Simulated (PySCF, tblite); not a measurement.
Isomers of C4H9O2P. Level: GFN2-xTB in tblite, geometry and Hessian alike; calculated harmonic values, unscaled, isolated species. Errors from tens to a few hundred cm⁻¹ against measured bands are possible. Modes of hydrogen on phosphorus can be 10 to 20 % off. One conformer each.

Electronic energies: PBE0/pcSseg-1 single points on the GFN2-xTB geometries (PySCF, gas phase).

| SMILES | electronic energy, lowest = 0 (kJ/mol) |
| --- | --- |
| CO/C=P\COC | 297.6 |
| CC(=O)C[P@H](C)=O | 42.8 |
| C=C(C)[P@@](C)(=O)O | 0.0 |
| C[P@@](=O)(O)C1CC1 | 11.9 |
| O=[PH]1CCOCC1 | 82.5 |
| CC(=O)P(C)CO | 123.7 |

Problem. How do GFN2-xTB zero-point energies change the relative energies?

Solution. 
| SMILES | ZPE (kJ/mol) | of it from modes above 1550 cm⁻¹ | electronic (kJ/mol) | with ZPE, lowest = 0 (kJ/mol) | lowest mode (cm⁻¹) | rings |
| --- | --- | --- | --- | --- | --- | --- |
| C=C(C)[P@@](C)(=O)O | 325.3 | 177.3 | 0.0 | 0.0 | 51 | 0 |
| C[P@@](=O)(O)C1CC1 | 330.1 | 168.0 | 11.9 | 16.7 | 44 | 1 |
| CC(=O)C[P@H](C)=O | 323.7 | 168.4 | 42.8 | 41.2 | 57 | 0 |
| O=[PH]1CCOCC1 | 335.5 | 154.7 | 82.5 | 92.8 | 131 | 1 |
| CC(=O)P(C)CO | 325.8 | 173.9 | 123.7 | 124.2 | 13 | 0 |
| CO/C=P\COC | 329.2 | 158.7 | 297.6 | 301.5 | 9 | 0 |

The zero-point energies span 11.8 kJ/mol, from `CC(=O)C[P@H](C)=O` to `O=[PH]1CCOCC1`. The order is unchanged.

Problem. And how do the electronic energies of GFN2-xTB itself compare?

Solution. `C=C(C)[P@@](C)(=O)O` 12.0; `C[P@@](=O)(O)C1CC1` 0.0; `CC(=O)C[P@H](C)=O` 49.3; `O=[PH]1CCOCC1` 28.8; `CC(=O)P(C)CO` 239.2; `CO/C=P\COC` 318.3 kJ/mol, lowest = 0. Against the energies above, taken from the same isomer `C=C(C)[P@@](C)(=O)O`, the largest difference is 103.5 kJ/mol.

Problem. What do entropy and thermal enthalpy add at 298.15 K and 1 bar (rigid rotor, harmonic oscillator, one conformer each)?

Solution. 
```csv
SMILES,point group,symmetry number,S (J/(mol K)),H − H(0) (kJ/mol),ZPE + H − H(0) − TS (kJ/mol)
C=C(C)[P@@](C)(=O)O,C1,1,398.1,28.24,234.9
C[P@@](=O)(O)C1CC1,C1,1,384.3,25.98,241.5
CC(=O)C[P@H](C)=O,C1,1,390.3,26.54,233.9
O=[PH]1CCOCC1,Cs,1,343.7,20.91,253.9
```

Not tabulated: `CC(=O)P(C)CO` (lowest mode only 12 cm⁻¹); `CO/C=P\COC` (lowest mode only 9 cm⁻¹).

Wall time of the runs with 16 atoms in the input, where recorded: PBE0/pcSseg-1 NMR shielding in PySCF (6 runs), 21 to 93 s each. They ran on one thread of Arm Neoverse V1 (where recorded). Some hosts were shared, so the times are rough.
